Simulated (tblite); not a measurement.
Compound: C₄H₁₀F₂SSi.
SMILES with atom numbers: `[CH3:1][CH2:2][S:3][CH2:4][SiH2:5][CH:6]([F:7])[F:8]` (hydrogens: H9, H10, H11 on C1; H12, H13 on C2; H14, H15 on C4; H16, H17 on Si5; H18 on C6)

Computed with GFN2-xTB (tblite), gas phase: L-BFGS steps from a force-field or distance-geometry start until the largest atomic force falls under 0.01 eV/Å.

Step 5: E = -764.2438 eV
```
atom  x, y, z in Å  |  force x, y, z in eV/Å
C1      2.9784    0.0094   -0.2233    0.030  -0.012  -0.014
C2      2.2687   -0.7924    0.8477   -0.003  -0.019   0.022
S3      0.7866    0.0582    1.4910    0.048   0.008   0.048
C4     -0.3161   -0.0855    0.0474    0.016  -0.014   0.030
Si5    -2.0012    0.5567    0.6102   -0.132   0.001  -0.120
C6     -3.1580    0.3772   -0.9372   -0.076   0.021  -0.032
F7     -3.2279   -0.9178   -1.3603    0.020   0.045   0.064
F8     -2.6715    1.0843   -1.9980    0.001  -0.008   0.068
H9      3.8870   -0.5092   -0.5170    0.054   0.009  -0.053
H10     2.3508    0.1318   -1.1032    0.014  -0.016  -0.007
H11     3.2414    0.9949    0.1537    0.007  -0.004   0.012
H12     2.9096   -0.9347    1.7179   -0.023   0.015  -0.008
H13     1.9445   -1.7671    0.4823    0.028  -0.017  -0.027
H14     0.0915    0.5026   -0.7757    0.012  -0.020   0.040
H15    -0.3600   -1.1347   -0.2480    0.039   0.012   0.009
H16    -2.5798   -0.2579    1.6724   -0.035  -0.058   0.021
H17    -1.9632    1.9744    0.9489   -0.008   0.074  -0.014
H18    -4.1894    0.7162   -0.7737    0.008  -0.017  -0.038
```

Step 6: E = -764.2454 eV
```
atom  x, y, z in Å  |  force x, y, z in eV/Å
C1      2.9795    0.0088   -0.2238    0.025  -0.011  -0.008
C2      2.2692   -0.7931    0.8477    0.014  -0.013  -0.006
S3      0.7889    0.0575    1.4917    0.006   0.021   0.038
C4     -0.3157   -0.0860    0.0482   -0.008   0.005   0.051
Si5    -2.0035    0.5572    0.6091   -0.097   0.020  -0.029
C6     -3.1594    0.3779   -0.9366   -0.055   0.016  -0.031
F7     -3.2283   -0.9160   -1.3593    0.021  -0.011   0.051
F8     -2.6730    1.0837   -1.9966    0.029   0.025   0.027
H9      3.8889   -0.5090   -0.5190    0.035   0.016  -0.041
H10     2.3512    0.1313   -1.1035    0.021  -0.017   0.001
H11     3.2412    0.9945    0.1543    0.010  -0.012   0.003
H12     2.9086   -0.9334    1.7190   -0.010   0.000  -0.010
H13     1.9445   -1.7671    0.4810    0.034  -0.020  -0.016
H14     0.0925    0.5019   -0.7744    0.012  -0.012   0.035
H15    -0.3579   -1.1349   -0.2477    0.032   0.005   0.012
H16    -2.5820   -0.2613    1.6739   -0.007  -0.010  -0.036
H17    -1.9636    1.9791    0.9483   -0.013  -0.007  -0.032
H18    -4.1898    0.7153   -0.7772   -0.051   0.007  -0.009
```

Step 7: E = -764.2463 eV
```
atom  x, y, z in Å  |  force x, y, z in eV/Å
C1      2.9806    0.0082   -0.2242    0.021  -0.009  -0.005
C2      2.2695   -0.7936    0.8476    0.019  -0.006  -0.023
S3      0.7903    0.0576    1.4929   -0.011   0.020   0.022
C4     -0.3158   -0.0861    0.0497   -0.029   0.016   0.052
Si5    -2.0066    0.5577    0.6075   -0.043   0.023   0.030
C6     -3.1612    0.3785   -0.9369   -0.037   0.012  -0.018
F7     -3.2281   -0.9153   -1.3578    0.016  -0.037   0.035
F8     -2.6732    1.0840   -1.9953    0.034   0.038  -0.002
H9      3.8905   -0.5086   -0.5208    0.022   0.019  -0.029
H10     2.3518    0.1307   -1.1037    0.024  -0.016   0.003
H11     3.2414    0.9941    0.1547    0.012  -0.017  -0.002
H12     2.9079   -0.9327    1.7193    0.001  -0.009  -0.006
H13     1.9453   -1.7676    0.4800    0.033  -0.018  -0.009
H14     0.0933    0.5012   -0.7729    0.010  -0.007   0.038
H15    -0.3562   -1.1349   -0.2473    0.025   0.006   0.020
H16    -2.5833   -0.2633    1.6741    0.002   0.013  -0.062
H17    -1.9641    1.9813    0.9474   -0.018  -0.044  -0.040
H18    -4.1910    0.7151   -0.7791   -0.082   0.018  -0.004
```

Step 8: E = -764.2474 eV
```
atom  x, y, z in Å  |  force x, y, z in eV/Å
C1      2.9824    0.0073   -0.2247    0.013  -0.006  -0.002
C2      2.2704   -0.7944    0.8470    0.018   0.002  -0.030
S3      0.7918    0.0580    1.4947   -0.019   0.009  -0.001
C4     -0.3165   -0.0860    0.0525   -0.044   0.022   0.040
Si5    -2.0112    0.5587    0.6061    0.027   0.013   0.070
C6     -3.1642    0.3796   -0.9375   -0.017   0.008   0.001
F7     -3.2275   -0.9151   -1.3551    0.007  -0.045   0.014
F8     -2.6727    1.0850   -1.9938    0.027   0.038  -0.024
H9      3.8931   -0.5077   -0.5237    0.008   0.018  -0.012
H10     2.3530    0.1297   -1.1038    0.022  -0.012   0.001
H11     3.2418    0.9932    0.1551    0.016  -0.017  -0.007
H12     2.9072   -0.9322    1.7197    0.015  -0.019  -0.003
H13     1.9469   -1.7685    0.4785    0.029  -0.012   0.001
H14     0.0944    0.5003   -0.7703    0.001   0.001   0.044
H15    -0.3535   -1.1347   -0.2464    0.012   0.013   0.034
H16    -2.5849   -0.2655    1.6730    0.003   0.028  -0.074
H17    -1.9651    1.9835    0.9454   -0.024  -0.063  -0.043
H18    -4.1942    0.7150   -0.7818   -0.093   0.022  -0.009
```

**Question.** Estimate the geometry and energy of step 9. (The exact step hangs on the optimiser's Hessian estimate; all steps are aligned on step 8, rigid shifts and turns removed.)

**Answer.** E = -764.2486 eV, largest force 0.099 eV/Å
```
atom  x, y, z in Å  |  force x, y, z in eV/Å
C1      2.9847    0.0063   -0.2255    0.004  -0.001   0.000
C2      2.2717   -0.7953    0.8459    0.011   0.007  -0.022
S3      0.7934    0.0585    1.4967   -0.012  -0.005  -0.020
C4     -0.3180   -0.0854    0.0563   -0.039   0.020   0.020
Si5    -2.0157    0.5601    0.6059    0.075  -0.004   0.064
C6     -3.1679    0.3810   -0.9381   -0.002   0.006   0.020
F7     -3.2267   -0.9155   -1.3519   -0.002  -0.025  -0.002
F8     -2.6719    1.0867   -1.9924    0.006   0.019  -0.026
H9      3.8961   -0.5063   -0.5271   -0.002   0.012   0.005
H10     2.3548    0.1283   -1.1041    0.017  -0.006  -0.006
H11     3.2426    0.9919    0.1555    0.020  -0.011  -0.011
H12     2.9065   -0.9318    1.7200    0.026  -0.027  -0.006
H13     1.9492   -1.7697    0.4769    0.022  -0.005   0.009
H14     0.0956    0.4993   -0.7664   -0.012   0.014   0.046
H15    -0.3503   -1.1341   -0.2446   -0.009   0.019   0.049
H16    -2.5869   -0.2677    1.6706   -0.006   0.029  -0.063
H17    -1.9667    1.9849    0.9424   -0.027  -0.057  -0.036
H18    -4.1993    0.7154   -0.7851   -0.071   0.014  -0.021
```

The energy changes by -0.0011 eV. The first-order estimate −F·Δx gives -0.0016 eV and the mean of the old and new forces, exact on a quadratic surface, -0.0011 eV. The step makes an angle of 60° with the force vector and moves no atom by more than 0.006 Å.

The cost below is that of the whole relaxation. Time: 0.35 s wall. Hardware: one thread, Arm Neoverse V1 (aarch64), shared host with 64 logical CPUs at a one-minute load of 26.
